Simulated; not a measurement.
Results of a calculation; reference values are marked as such.
Task: Isoelectronic series with 9 electrons, each ion in its NIST ground configuration. Level of theory: scalar-relativistic Kohn-Sham, r2SCAN, spin-polarised, spherical densities, finite nucleus; open shells are filled with parallel spins first (spin-orbit coupling, left out, can overturn this in heavy ions); meta-GGA in the generalised Kohn-Sham scheme; Fermi nuclear charge, rms radius of each element as measured or else 0.836 A^(1/3) + 0.57 fm (a radial shooting solver on a logarithmic mesh with Libxc functionals). Total energies (hartree) and orbital eigenvalues (eV):

| ion | configuration | E (hartree) | 2p down | 2p up | 2s down |
|---|---|---|---|---|---|
| F | [He] 2s2 2p5 | -99.79737 | -10.3572 | -12.5700 | -30.3777 |
| Cl8+ | [He] 2s2 2p5 | -433.71302 | -376.5747 | -382.9021 | -437.3168 |
| Mn16+ | [He] 2s2 2p5 | -1012.40969 | -1184.496 | -1194.999 | -1292.357 |
| As24+ | [He] 2s2 2p5 | -1841.42651 | -2436.434 | -2451.142 | -2605.681 |
| In40+ | [He] 2s2 2p5 | -4287.03061 | -6304.830 | -6328.073 | -6695.519 |
| La48+ | [He] 2s2 2p5 | -5930.3611 | -8944.714 | -8972.308 | -9539.459 |
| Tb56+ | [He] 2s2 2p5 | -7879.0849 | -12075.48 | -12107.49 | -12981.38 |
| Ta64+ | [He] 2s2 2p5 | -10159.2240 | -15716.27 | -15752.79 | -17091.50 |
| Tl72+ | [He] 2s2 2p5 | -12805.3193 | -19889.58 | -19930.70 | -21965.60 |
| Ac80+ | [He] 2s2 2p5 | -15863.2385 | -24621.59 | -24667.43 | -27735.44 |

Estimate the row of Nb32+ ([He] 2s2 2p5).

Result: E (hartree) -2929.13588; 2p down -4139.778; 2p up -4158.729; 2s down -4397.232.

Timing: 11 timed runs behind this took 0.06 to 2.9 s of wall time each (median 0.07 s), on one thread of Arm Neoverse V2. The hosts were shared with other jobs, which can slow a run.
